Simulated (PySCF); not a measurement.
# Nuclear quadrupole coupling in [NiMe(CO)3]-

Compound: [NiMe(CO)3]-, C4H3NiO3 (charge -1 and singlet state).
Structure used (PBE0-D3(BJ)/def2-SVP), in Å, numbered top down from 1:
```xyz
11
C4H3NiO3 angstrom
Ni     0.0119   -0.0008   -0.6126
C      0.0129   -0.0284    1.4192
H     -1.0155    0.0044    1.8213
H      0.5608    0.8362    1.8347
H      0.4929   -0.9451    1.8066
C      1.7380   -0.0054   -0.9697
O      2.8909   -0.0081   -1.0874
C     -0.8449    1.4997   -0.9574
O     -1.4175    2.4998   -1.0786
C     -0.8694   -1.4768   -0.9970
O     -1.4620   -2.4610   -1.1482
```

Field gradients from the PBE0/pcSseg-1 (pcSseg-2 on Ni) density (PySCF, non-relativistic), principal values in atomic units, ordered |Vxx| ≤ |Vyy| ≤ |Vzz|:

```json
{"atom": "Ni1", "Vxx": "0.3328", "Vyy": "0.3475", "Vzz": "-0.6803"}
{"atom": "O7", "Vxx": "-0.0248", "Vyy": "-0.1048", "Vzz": "0.1296"}
{"atom": "O9", "Vxx": "-0.0255", "Vyy": "-0.1058", "Vzz": "0.1313"}
{"atom": "O11", "Vxx": "-0.0251", "Vyy": "-0.1053", "Vzz": "0.1304"}
```

Find the asymmetry η = (Vxx − Vyy)/Vzz and the couplings χ = eQV/h (234.96 MHz × Q in barn × V in au), with Q(61Ni) = 0.162 b, Q(17O) = −0.0256 b.

```csv
atom,environment,nucleus,η,χzz (MHz),χxx (MHz),χyy (MHz)
Ni1,nickel bonded to 4 C,61Ni,0.02,-25.90,12.67,13.23
O7,oxygen bonded to C,17O,0.62,-0.779,0.149,0.631
O9,oxygen bonded to C,17O,0.61,-0.790,0.154,0.636
O11,oxygen bonded to C,17O,0.61,-0.784,0.151,0.633
```

The gradient is axial or nearly so (η below 0.05) at Ni1. 

What is Vzz at O9 in SI units (1 au = 9.71736 × 10²¹ V/m²)?

0.1313 au = 1.276 × 10²¹ V/m².

What couplings would deuterons (Q(2H) = 0.00286 b) have in place of the hydrogens, at this geometry?

```json
{"atom": "H3", "bonded to": "C2", "bond length (Å)": "1.105", "Vzz (au)": "0.3058", "η": "0.08", "χzz (kHz)": "205"}
{"atom": "H4", "bonded to": "C2", "bond length (Å)": "1.105", "Vzz (au)": "0.3059", "η": "0.08", "χzz (kHz)": "206"}
{"atom": "H5", "bonded to": "C2", "bond length (Å)": "1.105", "Vzz (au)": "0.3057", "η": "0.08", "χzz (kHz)": "205"}
```

Geometry: PBE0-D3(BJ)/def2-SVP; no solvent, vibrations or thermal averaging. The pcSseg-1 basis has no diffuse functions, a weakness for an anion. A larger basis could move these couplings by a tenth or more. Field gradients at transition-metal nuclei can change strongly with the functional.

The run behind these numbers computed NMR shieldings as well. The run took 42 s (with the writing of density and orbital grids) on Arm Neoverse V2, one thread, no GPU, shared host, and the process peaked at 1.2 GiB of memory.
